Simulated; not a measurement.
CH2InNO, SMILES `O=C=[N][InH2]`, charge 0, multiplicity 1.

Give a relaxed structure at PBE0-D4/def2-TZVP. (Estimate.)

The program gave:
```xyz
6

O     2.445   -1.361    0.624
C     1.567   -0.596    0.498
N     0.702    0.230    0.399
In   -1.180    0.511   -0.353
H    -1.731    2.090   -0.042
H    -1.802   -0.875   -1.126
```
Point group Cs.

Wall time of a run on this molecule: PBE0-D4/def2-TZVP vibrational analysis, 26 s. It ran on 4 threads of Intel Xeon 6975P-C. Shared host; development build.
